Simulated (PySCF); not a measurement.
C₃H₃BrF₂O.
SMILES: `FC(F)(Br)[C@H]1CO1`

Torsions of this conformer, `[F:1][C:2]([F:3])([Br:4])[C@H:5]1[CH2:6][O:7]1`: F1–C2–C5–C6 -169°.

The closed-shell ground state was solved at several levels (PySCF, density fitting, gas phase). One conformer (not necessarily the lowest) at the GFN2-xTB geometry, without solvent, vibrations or thermal averaging. The calculation is non-relativistic and has no spin–orbit coupling, an omission that weighs most on bromine.

```json
{"level": "B3LYP/def2-SVPD", "basis functions": "194", "HOMO (eV)": "-8.22", "LUMO (eV)": "-1.12", "gap (eV)": "7.10", "dipole (D)": "2.34"}
{"level": "B3LYP/pcJ-1 (pcSseg-1 on Br)", "basis functions": "233", "HOMO (eV)": "-8.09", "LUMO (eV)": "-0.78", "gap (eV)": "7.31", "dipole (D)": "2.34"}
```

(1) Estimate the row for PBE0/pcSseg-1, a basis of 158 functions; the other rows only guide the guess.

(2) Over all these levels, which gives the widest orbital gap and which the narrowest?

(3) How far do the dipole and the HOMO energy spread over the levels?

Answers

(1) HOMO -8.41 eV, LUMO -0.53 eV, gap 7.88 eV, dipole 2.39 D.

(2) PBE0/pcSseg-1 (global hybrid, 25 % exact exchange) has the widest, 7.88 eV, and B3LYP/def2-SVPD (global hybrid, 20 % exact exchange) the narrowest, 7.10 eV. Functional and basis both differ between the two, so the spread mixes both effects.

(3) The dipole runs from 2.34 to 2.39 D (mean 2.36 D) and the HOMO from -8.41 to -8.09 eV.

Run times: 3 timed runs behind this (inputs of 10 atoms) took 36 to 84 s of wall time each, on one thread of Arm Neoverse N1. Of these: PBE0/pcSseg-1 NMR shielding, 36 s; TDDFT B3LYP/def2-SVPD, 60 s. The times give a sense of scale, and aren't a controlled comparison. The hosts were shared, so the times are rough.
